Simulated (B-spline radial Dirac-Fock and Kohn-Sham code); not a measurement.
# Relativistic shifts of the levels of Cf⁶⁹⁺

System: the Cf⁶⁹⁺ ion, configuration 1s2 2s2 2p6 3s2 3p6 3d10 4s1.

Both columns are ΔSCF binding energies of the configuration average from a radial B-spline solver: non-relativistic Hartree-Fock with a point nucleus, and Dirac-Fock with a finite nucleus and the Coulomb interaction alone, averaged over the two j levels with weights 2j+1.

```tsv
shell	Hartree-Fock (eV)	Dirac-Fock (eV)	shift (eV)	shift (%)
1s	119768.9	140606.2	+20837.28	+17.40
2s	24852.3	30781.7	+5929.42	+23.86
2p	24229.4	26368.4	+2139.00	+8.83
3p	9180.4	9890.1	+709.75	+7.73
3d	8657.2	8724.5	+67.27	+0.78
4s	4898.3	5536.3	+638.01	+13.02
```

Relativity binds 1s, 2s, 2p, 3p, 3d, 4s more strongly, among those listed most of all 2s in relative terms.

Values without a named source are computed, but for edge energies of neutral atoms, which are taken from tables.
